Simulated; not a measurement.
Species: BH, net charge 0, triplet state. SMILES: [BH]
Geometry: optimised at B3LYP-D3(BJ)/def2-TZVP.

Parts of the frozen-core correlation energy in cc-pVDZ (hartree). Frozen orbitals: 1; correlated occupied orbitals by spin: 3 and 1; virtual: 15 and 17.

| term | value |
|---|---|
| reference (HF) | -25.11174 |
| MP2 opposite-spin | … |
| MP2 same-spin | -0.00749 |
| CCSD correlation | -0.05456 |
| (T) | -0.00081 |
| CCSDT minus CCSD(T) | -0.00034 |
| CCSDT(Q) minus CCSD(T) | -0.00034 |
| T1 diagnostic | 0.017 |
| largest doubles amplitude | … |
| <S^2> of the reference | … |

**Question.** What belongs in the gaps?

**Answer.** 
- MP2 opposite-spin, value: -0.03262
- largest doubles amplitude, value: 0.055
- <S^2> of the reference, value: 2.002
